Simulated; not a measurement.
Trial structure: GeH3(iBu) (intended: SMILES CC(C)[CH2][GeH3]), bond C3-H11 stretched by 0.5 A.

```xyz
17

Ge     1.8847     0.9217    -0.0340
C      0.5686    -0.1028     1.0246
C     -0.7654    -0.4184     0.3504
C     -0.5941    -1.4997    -0.7115
C     -1.3751     0.8377    -0.2615
H      3.1997     0.9207     0.6843
H      2.1462     0.3747    -1.4013
H      1.4973     2.3573    -0.2072
H      0.3855     0.4695     1.9393
H      1.0427    -1.0367     1.3393
H     -1.7674    -0.9727     1.4640
H      0.1328    -1.1828    -1.4560
H     -1.5367    -1.6967    -1.2169
H     -0.2477    -2.4258    -0.2638
H     -0.7769     1.1623    -1.1154
H     -1.4021     1.6458     0.4697
H     -2.3914     0.6459    -0.6039
```
Charge 0, spin multiplicity 1.

**Question.** Does this structure survive relaxation with PBE0/def2-TZVP, restricted as run, and what comes out?

**Answer.** After 22 energy evaluations the energy has fallen by 41.2 kcal/mol and the intended bonds are there. Against the start: Newly counted as bonds: C3–H11 (1.60 → 1.10 Å). The end point (Cs): minimum.

Final geometry:
Distances (Å): Ge1–C2 1.969, Ge1–H6 1.540, Ge1–H7 1.540, Ge1–H8 1.540, C2–C3 1.530, C2–H9 1.095, C2–H10 1.095, C3–C4 1.522, C3–C5 1.522, C3–H11 1.099, C4–H12 1.094, C4–H13 1.093, C4–H14 1.093, C5–H15 1.094, C5–H16 1.093, C5–H17 1.093; angles (°): C2–Ge1–H6 107.9, C2–Ge1–H7 112.3, C2–Ge1–H8 112.3, H6–Ge1–H7 108.0, H6–Ge1–H8 108.0, H7–Ge1–H8 108.2, Ge1–C2–C3 118.2, Ge1–C2–H9 105.9, Ge1–C2–H10 105.9, C3–C2–H9 109.9, C3–C2–H10 109.9, H9–C2–H10 106.3, C2–C3–C4 112.3, C2–C3–C5 112.3, C2–C3–H11 106.4, C4–C3–C5 111.1, C4–C3–H11 107.2, C5–C3–H11 107.2, C3–C4–H12 111.3, C3–C4–H13 110.9, C3–C4–H14 111.4, H12–C4–H13 107.5, H12–C4–H14 107.6, H13–C4–H14 107.9, C3–C5–H15 111.3, C3–C5–H16 111.5, C3–C5–H17 110.9, H15–C5–H16 107.6, H15–C5–H17 107.5, H16–C5–H17 107.9.

Another start of this set ends 5.94 kcal/mol lower at this level ([CH3][GeH2][CH](C)C; Cs). Bonds are judged by distance (1.2 times the sum of covalent radii, 1.32 for bridging hydrogen, 1.5 where pieces are held stiffly; atoms across a flat four-ring of two O, N, S or halogen bridges, and doubly bridged s-block atoms, are not joined).

The first relaxation and Hessian took about 40 core-minutes (a rough figure).
